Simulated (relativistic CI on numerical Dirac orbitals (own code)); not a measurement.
**Calculated levels, Md⁶⁴⁺**

These numbers are calculated, not measured: Dirac-Coulomb-Breit CI, orbitals from a KLI potential per configuration, QED by a radiative potential, unscaled Slater integrals (own radial code, finite nucleus).

Configurations in the expansion (outside the closed core [Ar] 3d10): 4s2.4p6.4d, 4s2.4p6.4f, 4s2.4p5.4d2, 4s2.4p5.4d.4f, 4s.4p6.4d2, 4s.4p6.4d.4f, 4s2.4p6.5s, 4s2.4p6.5p, 4p6.4d3, 4p5.4d4, 4p5.4d3.4f, 4s.4p6.4f2, 4s.4p5.4f3, 4p6.4f3. Double excitations out of closed p, d and f shells are left out; levels of such configurations are missing from the list, as are those of other unlisted configurations, and high levels can miss mixing partners.

The lowest level is 4s2.4p6.4d 2D_3/2, with 100 % of that term; Hund's rules for 4s2.4p6.4d give 2D with J = 3/2, in agreement.

```
No.  Configuration  Term     J   E (eV)    %  Next component (%)  Landé g
  1     4s2.4p6.4d    2D   3/2    0.000  100                        0.788
  2     4s2.4p6.4d    2D   5/2   97.715  100                        1.190
  3    4p5.4d2(3F)   4D°   3/2  255.307   35              26 4F°    0.946
  4    4p5.4d2(3F)   4D°   1/2  258.653   78              20 2P°    0.173
  5    4p5.4d2(3F)   4F°   5/2  261.328   32              24 2D°    1.000
  6    4p5.4d2(3F)   2G°   7/2  262.806   35              28 4G°    1.016
  7    4p5.4d2(1S)   2P°   3/2  276.965   35              19 4P°    1.314
  8    4p5.4d2(3F)   4D°   5/2  348.122   47              21 4P°    1.270
  9    4p5.4d2(3F)   4G°   9/2  352.701   69              20 2G°    1.165
 10    4p5.4d2(3F)   4F°   7/2  354.403   42              32 4D°    1.241
 11    4p5.4d2(3F)   4D°   3/2  357.851   47              34 2D°    1.096
 12    4p5.4d2(3P)   4P°   5/2  358.396   37              34 2F°    1.199
 13    4p5.4d2(1G)   2H°  11/2  359.878   74              25 4G°    1.127
 14    4p5.4d2(3F)   2G°   7/2  360.873   45              30 2F°    1.067
 15    4p5.4d2(3P)   2S°   1/2  364.510   35              30 4P°    1.623
 16    4p5.4d2(1G)   2F°   7/2  368.586   33              33 2G°    1.124
 17    4p5.4d2(3P)   4D°   5/2  369.088   46              40 2D°    1.233
 18    4p5.4d2(3P)   4S°   3/2  371.481   38              28 2D°    1.461
 19    4p5.4d2(1G)   2G°   9/2  372.551   65              20 2H°    1.091
 20    4p5.4d2(1G)   2F°   5/2  378.267   50   37 4s2.4p6.4f 2F°    0.878
 21    4p5.4d2(3F)   2D°   3/2  392.619   46              25 4F°    0.865
 22    4p5.4d2(3P)   2P°   1/2  401.217   74              20 4D°    0.631
 23     4s2.4p6.4f   2F°   5/2  428.914   61  29 4s2.4p5.4d2 2F°    0.866
 24     4s2.4p6.4f   2F°   7/2  432.234   79  10 4s2.4p5.4d2 2F°    1.157
 25    4p5.4d2(3F)   4G°  11/2  449.820   74              25 2H°    1.216
 26    4p5.4d2(1D)   2D°   5/2  454.684   53              19 2F°    1.206
 27    4p5.4d2(3F)   4F°   9/2  457.545   51              42 2G°    1.201
 28    4p5.4d2(1D)   2F°   7/2  462.974   46              38 4D°    1.231
 29    4p5.4d2(1D)   2P°   1/2  464.102   59              26 2S°    1.101
 30    4p5.4d2(1S)   2P°   3/2  479.567   55              23 2D°    1.280
 31    4p5.4d2(3F)   2F°   7/2  483.782   41              25 4D°    1.150
 32    4p5.4d2(3P)   2P°   3/2  495.258   56              17 2D°    1.277
 33    4p5.4d2(3F)   2D°   5/2  498.411   57              14 2F°    1.161
 34  4s2.4p5.4d.4f    4G   5/2  645.770   84               12 2F    0.621
 35  4s2.4p5.4d.4f    2I  11/2  657.134   47               33 4I    0.964
 36  4s2.4p5.4d.4f    4G   7/2  657.962   38               33 4H    0.882
 37  4s2.4p5.4d.4f    4F   3/2  660.844   35               26 2D    0.846
 38  4s2.4p5.4d.4f    4D   1/2  661.727   64               32 2P    0.302
 39  4s2.4p5.4d.4f    4H   9/2  663.151   31               30 2H    0.916
 40  4s2.4p5.4d.4f    2D   5/2  663.249   29               27 4F    1.020
 41  4s2.4p5.4d.4f    2F   7/2  666.656   31               27 2G    1.019
 42  4s2.4p5.4d.4f    4F   3/2  670.369   68               15 4D    0.598
 43  4s2.4p5.4d.4f    4F   5/2  671.923   34               27 4G    0.914
 44  4s2.4p5.4d.4f    2H   9/2  677.194   38               29 4H    0.991
 45  4s2.4p5.4d.4f    4G   7/2  678.999   32               25 2G    0.958
 46  4s2.4p5.4d.4f    4P   1/2  679.947   47               25 2S    1.851
 47  4s2.4p5.4d.4f    2D   5/2  686.752   33               19 2F    1.115
 48  4s2.4p5.4d.4f    2P   3/2  687.868   28               25 4D    1.237
 49  4s2.4p5.4d.4f    4D   7/2  689.287   27               23 2G    1.148
 50  4s2.4p5.4d.4f    2H  11/2  692.838   38               30 4G    1.137
 51  4s2.4p5.4d.4f    4F   9/2  694.602   39               34 4G    1.191
 52  4s2.4p5.4d.4f    4I  13/2  697.225   51               37 2I    1.101
 53  4s2.4p5.4d.4f    4D   7/2  698.512   31               21 2F    1.175
 54  4s2.4p5.4d.4f    2F   5/2  698.592   41               22 4D    1.058
 55  4s2.4p5.4d.4f    2G   9/2  700.812   34               30 2H    1.059
 56  4s2.4p5.4d.4f    4G   9/2  705.029   33               22 2G    1.096
 57  4s2.4p5.4d.4f    2F   5/2  705.482   53               22 2D    0.953
 58  4s2.4p5.4d.4f    2P   3/2  707.020   26               26 2D    1.267
 59  4s2.4p5.4d.4f    2G   7/2  707.036   41               17 4D    1.035
 60  4s2.4p5.4d.4f    4H  11/2  708.815   38               26 2H    1.068
 61  4s2.4p5.4d.4f    2G   7/2  709.918   29               23 4D    1.097
 62  4s2.4p5.4d.4f    2D   3/2  711.596   48               27 2P    0.988
 63  4s2.4p5.4d.4f    4P   5/2  712.823   35               28 2D    1.309
 64  4s2.4p5.4d.4f    2P   1/2  714.612   50               27 2S    1.064
 65  4s2.4p5.4d.4f    4F   5/2  757.299   31               28 4D    1.160
 66  4s2.4p5.4d.4f    4F   7/2  758.875   40               18 4G    1.130
 67  4s2.4p5.4d.4f    4P   3/2  758.986   40               24 4D    1.469
 68  4s2.4p5.4d.4f    4H  11/2  761.416   43               41 2H    1.099
 69  4s2.4p5.4d.4f    4G   9/2  763.207   41               24 4F    1.154
 70  4s2.4p5.4d.4f    2F   5/2  764.718   38               21 4D    1.055
```

Energies count from the lowest computed level; ° marks odd parity. Percentages are summed over parent terms; the parents shown are those of the largest component, closed shells are left out there.

The mean weight of the leading LS term, summed over parents, in these 70 levels is 47 %, and that of the leading jj configuration (from the same eigenvectors) 96 %, so jj coupling describes them better and the LS labels are nominal.

At this charge energies of transitions that change n are usually good to better than 1 %, and those within a shell (Δn = 0) to a few per cent.

LS names give the leading component of a level, which can be under half, so a name can repeat, a term be missing and a line seem to break the LS rules.

The run behind this needed 1.7 s of wall time on one thread of Arm Neoverse V2. The host was shared, so the time is rough.
